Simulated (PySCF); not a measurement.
Isomers of C4H12BP, one conformer each; single-point electronic energies without zero-point terms and without any empirical dispersion term.

Level: PBE0/pcSseg-1 in PySCF, non-relativistic, each on one gas-phase PBE0-D3(BJ)/def2-SVP geometry that isn't relaxed in the solvent. The solvent is an IEF-PCM continuum (van der Waals radii × 1.2). Only the electrostatic response of the medium enters.

| isomer | relative energy, gas (kJ/mol) | dipole (D) |
| --- | --- | --- |
| `CCCB(C)P` | 0.0 | 1.40 |
| `CC(C)(C)BP` | 53.2 | 0.94 |

Q: How do the relative energies look in acetone (ε = 20.49)?

A: 
```
      isomer  relative energy, solvent (kJ/mol)  E(solvent) − E(gas) (kJ/mol)  dipole in solvent (D)
  `CCCB(C)P`                                0.0                          -8.0                   1.86
`CC(C)(C)BP`                               54.6                          -6.7                   1.25
```

The order is unchanged. Conformers: `[CH3:1][CH2:2][CH2:3][B:4]([CH3:5])[PH2:6]` with C1–C2–C3–B4 -176°, C2–C3–B4–C5 20°, C3–B4–P6–H -138° and -38°; `[CH3:1][C:2]([CH3:3])([CH3:4])[BH:5][PH2:6]` with C2–B5–P6–H -48° and -151°. `CCCB(C)P` gains most from the continuum, and it has the largest gas-phase dipole. The gains span 1.3 kJ/mol, the gas-phase energies 53.2 kJ/mol.

Timing: 4 timed runs behind this (PBE0/pcSseg-1 NMR shielding; inputs of 18 atoms) took 40 to 48 s of wall time each, on one thread of Arm Neoverse N1. The hosts were shared, so the times are rough.
